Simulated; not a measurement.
Results of a calculation; reference values are marked as such.
The nobelium ion No8+, configuration [Rn] 5f8.

Level of theory: scalar-relativistic Kohn-Sham, PBE, spin-polarised, spherical densities, finite nucleus; open shells are filled with parallel spins first (spin-orbit coupling, left out, can overturn this in heavy ions); Fermi nuclear charge, rms radius 5.9 fm (estimated from 0.836 A^(1/3) + 0.57 fm) (a radial shooting solver on a logarithmic mesh with Libxc functionals).

Energy parts (hartree):
total: -36524.7944
kinetic: 45142.0290
electron-nucleus: -94018.6789
Hartree: 12917.8786
exchange-correlation: -566.0231

Orbitals (lengths in bohr, moments of r in powers of bohr; <r^-3> diverges for s and p1/2):
| orbital | occ. | eigenvalue (hartree) | <r^-3> | <r^2> |
|---|---|---|---|---|
| 1s up | 1 | -5515.220 | - | 0.0001927 |
| 1s down | 1 | -5515.220 | - | 0.0001927 |
| 2s up | 1 | -1078.716 | - | 0.002838 |
| 2s down | 1 | -1078.715 | - | 0.002838 |
| 2p up | 3 | -859.8189 | 74710 | 0.002707 |
| 2p down | 3 | -859.8172 | 74710 | 0.002706 |
| 3s up | 1 | -284.8306 | - | 0.01824 |
| 3s down | 1 | -284.7867 | - | 0.01824 |
| 3p up | 3 | -225.4472 | 18890 | 0.02052 |
| 3p down | 3 | -225.4000 | 18890 | 0.02051 |
| 3d up | 5 | -181.9437 | 1885 | 0.01727 |
| 3d down | 5 | -181.9061 | 1885 | 0.01727 |
| 4s up | 1 | -80.42228 | - | 0.08238 |
| 4s down | 1 | -80.39498 | - | 0.08239 |
| 4p up | 3 | -61.10138 | 5246 | 0.09934 |
| 4p down | 3 | -61.07900 | 5244 | 0.09932 |
| 4d up | 5 | -44.52123 | 486.8 | 0.1072 |
| 4d down | 5 | -44.49570 | 486.7 | 0.1072 |
| 4f up | 7 | -27.99069 | 113.0 | 0.1004 |
| 4f down | 7 | -27.94922 | 112.9 | 0.1003 |
| 5s up | 1 | -22.53939 | - | 0.3310 |
| 5s down | 1 | -22.41163 | - | 0.3296 |
| 5p up | 3 | -16.27398 | 1394 | 0.4269 |
| 5p down | 3 | -16.11469 | 1404 | 0.4252 |
| 5d up | 5 | -10.46976 | 111.9 | 0.5576 |
| 5d down | 5 | -10.29305 | 112.6 | 0.5569 |
| 5f up | 7 | -5.02130 | 17.41 | 0.8935 |
| 5f down | 1 | -4.85016 | 17.27 | 0.9106 |
| 6s up | 1 | -6.85165 | - | 1.375 |
| 6s down | 1 | -6.71986 | - | 1.396 |
| 6p up | 3 | -5.08679 | 305.2 | 1.928 |
| 6p down | 3 | -4.99519 | 294.3 | 1.967 |

The highest occupied level is 5f down at -131.98 eV. For comparison, the ionisation energy in NIST's Atomic Spectra Database is 140 eV (theoretical). In exact Kohn-Sham theory the highest level is minus the ionisation energy, but local and semilocal functionals leave it too shallow, through self-interaction and a potential that decays too fast; potentials with the right tail come closer. Spin moment in Bohr magnetons: 6. Summed over all electrons, <r^2> = 34.00 bohr^2, which gives a Langevin (diamagnetic) susceptibility term of -26.9 x 10^-6 cm^3/mol. The electron density at the nucleus is 1.637e+07 e/bohr^3 (large components only). The spin density at the nucleus is -28.7 e/bohr^3 (1s 0.1, 2s -7.2, 3s -50.4, 4s 46.6, 5s -148.0, 6s 130.3). The density falls to 0.001 e/bohr^3 at r = 2.72 bohr.

The calculation behind this took 0.35 s (wall time) on one thread (processor not recorded).
